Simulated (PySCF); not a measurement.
These are PySCF with B3LYP-D3(BJ)/def2-TZVP values and carry that method's errors. All species are isolated molecules in the gas phase. One relaxed conformer stands for a flexible species; it need not be the lowest. B3LYP has the VWN-RPA correlation part, as in Gaussian. Excitations are Tamm–Dancoff values on a coarser integration grid. The basis has no diffuse functions, so Rydberg states are missing or too high.

Reference species (SMILES): `O[C@H](N)C` (neutral, multiplicity 1).

```yaml
HOMO–LUMO gap: 7.80 eV
T1 excitation (TDA): 6.55 eV
HOMO: -7.19 eV
```

Changed species: `CNCO` (C–N–C–O torsion 171°, N–C–O–H torsion -49°).

**Question.** Give the shifts of the HOMO–LUMO gap, T1 excitation (TDA) and HOMO.

**Answer.** the HOMO–LUMO gap falls by 0.37 eV, to 7.43 eV; the T1 excitation (TDA) falls by 0.54 eV, to 6.01 eV; the HOMO goes up by 0.62 eV, to -6.57 eV.
